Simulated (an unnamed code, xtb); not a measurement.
One start relaxed at several levels (xtb for GFN2-xTB, else the unnamed code in def2-TZVP with def2 ECPs; the unnamed code runs unrestricted): NbF3Cl, start shape: trigonal monopyramidal, F at the apex.

```xyz
5

Nb    -0.2117    -0.2416    -0.3129
F      0.4672     1.1976     1.2020
F     -0.3277     1.3748    -1.7966
F     -1.9606    -0.7219     0.9273
Cl     2.0329    -1.6089    -0.0199
```
Charge 0, spin multiplicity 2.

The start has about Cs symmetry, which a relaxation tends to keep; saddle points are then followed down their imaginary modes, and whether a run stops on one can hang on numerical noise. Bonds are judged by distance (1.2 times the sum of covalent radii, 1.32 for bridging hydrogen, 1.5 where pieces are held stiffly; atoms across a flat four-ring of two O, N, S or halogen bridges, and doubly bridged s-block atoms, are not joined).

The multiplicity alone is fixed; the levels may sit in different spatial states.

```tsv
level	first stationary point	lowering from it (kcal/mol)	final structure	point group	Cl–Nb bonds (Å)	F–Nb bonds (Å)	lowest mode (cm⁻¹)	rough cost (core-s, shared machine)
GFN2-xTB	first-order saddle, 50i cm⁻¹	11.0	same bonds, four-coordinate with largest angles of 161° and 140°, trans F/F	Cs	2.212	1.776 to 1.852	106	-
PBE0-D3(BJ)	minimum	0.0	[?]	Cs	[?]	[?]	[?]	400
```

Q: Estimate the withheld PBE0-D3(BJ) entries.

A: 
- PBE0-D3(BJ), final structure: same bonds, four-coordinate with largest angles of 130° and 123°
- PBE0-D3(BJ), Cl–Nb bonds (Å): 2.279
- PBE0-D3(BJ), F–Nb bonds (Å): 1.853 to 1.859
- PBE0-D3(BJ), lowest mode (cm⁻¹): 107

Spin–orbit coupling is left out, which matters for heavy atoms. The multiplicity was held at 2; other spin states were not compared, and one may lie lower.
GFN2-xTB: This xTB method has no spin polarisation; the multiplicity only sets the occupations.
PBE0-D3(BJ): At the end point <S²> = 0.75.
